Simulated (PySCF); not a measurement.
Molecule: `CO[B]([GeH3])OC`, C2H9BGeO2.

Geometry:
| atom | x (Å) | y (Å) | z (Å) |
| --- | --- | --- | --- |
| C1 | 2.526 | -0.297 | -0.262 |
| O2 | 1.532 | 0.702 | -0.275 |
| B3 | 0.220 | 0.416 | -0.126 |
| Ge4 | -1.086 | 2.037 | -0.181 |
| O5 | -0.153 | -0.878 | 0.043 |
| C6 | -1.474 | -1.321 | 0.181 |
| H7 | 3.377 | 0.056 | -0.861 |
| H8 | 2.157 | -1.248 | -0.674 |
| H9 | 2.876 | -0.477 | 0.767 |
| H10 | -2.130 | 1.917 | -1.315 |
| H11 | -0.322 | 3.356 | -0.394 |
| H12 | -1.904 | 2.180 | 1.123 |
| H13 | -2.200 | -0.490 | 0.167 |
| H14 | -1.722 | -2.012 | -0.639 |
| H15 | -1.585 | -1.861 | 1.134 |

Geometry PBE0-D3(BJ)/def2-SVP throughout; GIAO in PySCF 2.14.0 with density-fitted response routines, gas phase, one conformer, non-relativistic; equivalent atoms averaged; basis pcSseg-1.

(1) How do the absolute shieldings σ depend on the functional? (ppm; last column core-seconds on shared hosts with different chips, so compare them loosely; the GGAs took longer than the global hybrids here, which isn't the general rule, and the cause wasn't traced)

(2) Which nucleus moves most, in ppm?

## Answers

(1) 
```
functional                    kind  C1/C6  O2/O5    B3     Ge4  H7/H8/H9/H13/H14/H15  H10/H11/H12  core-s
        HF            Hartree–Fock  141.6  235.3  80.0  1802.6                 28.19        28.50      12
       LDA                     LDA  124.6  182.7  62.1  1655.8                 26.95        27.28      24
       PBE                     GGA  124.7  181.8  65.7  1655.7                 27.39        27.84      29
      BLYP                     GGA  119.6  179.6  62.7  1628.6                 27.54        28.06      29
      BP86                     GGA  124.0  183.9  66.2  1648.5                 27.45        27.87      29
      OPBE                     GGA  131.5  189.6  73.5  1655.3                 27.48        27.91      29
       KT2                     GGA  128.8  187.6  72.6  1713.2                 27.40        27.86      48
       KT3                     GGA  128.8  189.1  73.5  1684.8                 27.59        28.16      40
     B97-D                     GGA  124.3  190.2  69.7  1637.7                 27.61        28.07      45
     B3LYP           global hybrid  124.7  192.6  65.7  1665.2                 27.65        28.10      27
      PBE0           global hybrid  130.5  197.4  69.3  1698.2                 27.57        27.93      26
  mPW1PW91           global hybrid  129.5  197.2  69.2  1688.1                 27.63        27.99      24
      WP04           global hybrid  116.6  193.2  62.8  1598.5                 28.00        28.66      15
     B97-2           global hybrid  129.9  199.6  71.4  1681.9                 27.68        28.08      15
 BHandHLYP           global hybrid  131.4  210.0  70.4  1718.7                 27.81        28.21      15
 CAM-B3LYP  range-separated hybrid  128.4  202.4  66.5  1683.3                 27.61        28.03      21
   wB97X-D  range-separated hybrid  130.4  204.7  70.3  1693.3                 27.71        28.07      20
   LC-wPBE  range-separated hybrid  134.8  213.0  69.6  1695.8                 27.68        28.02      26
```

(2) Ge4 (germanium bonded to B, 3 H): from 1598.5 ppm with WP04 to 1802.6 ppm with HF. The smallest spread is 1.24 ppm, at H7/H8/H9/H13/H14/H15. Proton shifts span only some 12 ppm, so a few tenths of a ppm matter as much there as several ppm in carbon.

Relativistic effects, spin–orbit coupling among them, are left out; they matter for Ge and for the light atoms bonded to it.
